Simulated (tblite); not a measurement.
C₅H₉NSSi.
Atom-mapped SMILES: `[N:1]#[C:2][C@H:3]1[CH2:4][CH2:5][SiH2:6][S:7][CH2:8]1` (hydrogens: H9 on C3; H10, H11 on C4; H12, H13 on C5; H14, H15 on Si6; H16, H17 on C8)

Computed geometry: GFN2-xTB, gas phase.

Q: What internal coordinates does the optimisation give?

A: 
```
   bond  length (Å)   order
  N1≡C2       1.143  triple
  C2–C3       1.446  single
  C3–C4       1.538  single
  C4–C5       1.529  single
 C5–Si6       1.903  single
 Si6–S7       2.147  single
  S7–C8       1.828  single
  C3–C8       1.530  single
  C3–H9       1.098  single
 C4–H10       1.094  single
 C4–H11       1.094  single
 C5–H12       1.091  single
 C5–H13       1.093  single
Si6–H14       1.451  single
Si6–H15       1.463  single
 C8–H16       1.090  single
 C8–H17       1.090  single
```

Orders are formal, as drawn. A selection of angles:
```
    angle  degrees
 N1–C2–C3    179.0
 C2–C3–C4    108.7
 C2–C3–C8    107.9
 C4–C3–C8    113.9
 C3–C4–C5    112.7
C4–C5–Si6    112.4
C5–Si6–S7    104.8
Si6–S7–C8     97.6
 C3–C8–S7    113.1
```

Dihedral angles: C2–C3–C4–C5 -167° (antiperiplanar); C3–C4–C5–Si6 -61° (synclinal); C4–C5–Si6–S7 51° (synclinal); C5–Si6–S7–C8 -46° (synclinal); Si6–S7–C8–C3 59° (synclinal); C2–C3–C8–S7 164° (antiperiplanar).

The C–C distances run from 1.446 Å (C2–C3, drawn single) to 1.538 Å (C3–C4, drawn single), a spread of 0.092 Å. S7 (sulfur bonded to C and Si) is bent (angle 97.6°). Of the pairs four or more bonds apart, H11···H16 is among the closest relative to their van der Waals radii: 2.45 Å, 102 % of the sum of Bondi's values. Si6 (SiH2 silicon) is distorted tetrahedral (angles from 104.8° to 114.2°). The 6-membered ring C3–C4–C5–Si6–S7–C8 has internal angles of 97.6° to 113.9°; it is puckered, 0.29 Å rms from its mean plane, widest ring torsion 75°.

Point group: C1 (no symmetry element, even within 0.4 Å). Its GFN2-xTB frequencies are all real (lowest 76 cm⁻¹). The numbers are those of one conformer. 2 starts were optimised and ended at 0.00 and 2.06 kcal/mol (GFN2-xTB); the lowest of these is shown.

Hardware: one thread, Arm Neoverse V1 (aarch64), shared host. Cost: 0.37 s wall. These figures are those of the optimisation.
